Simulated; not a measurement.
Charge is removed step by step from the 6p3/2 level of the hassium ion Hs+, starting from [Hg] 5f14 6p(1/2: 2, 3/2: 4) 6d5 7s2. Method: Dirac Kohn-Sham, PBE, spin-unpolarised, spherical densities, point nucleus; open shells fill j = l - 1/2 first; computed with a radial shooting solver on a logarithmic mesh with Libxc functionals.

removed (e)  E - E(0) (eV)  eigenvalue (eV)  E minus straight line (eV)
0                    0.000          -49.793                       0.000
0.125                6.319          -51.317                      -0.689
0.25                12.830          -52.863                      -1.186
0.375               19.536          -54.429                      -1.488
0.5                 26.438          -56.015                      -1.594
0.625               33.540          -57.619                      -1.500
0.75                40.844          -59.241                      -1.204
0.875               48.351          -60.880                      -0.705
1                   56.064          -62.535                       0.000

Removing the whole electron costs 56.064 eV by Delta-SCF, against 49.793 eV from minus the eigenvalue at the starting occupation. Slater's transition state (half an electron removed) gives 56.015 eV. Integrating minus the eigenvalue over the occupation (Janak's theorem) gives 56.064 eV. The mean slope of the eigenvalue, de/dn, is 12.7 eV per electron.

Timing: 9 timed runs behind this took 0.24 to 0.28 s of wall time each (median 0.26 s), on one thread (processor not recorded).
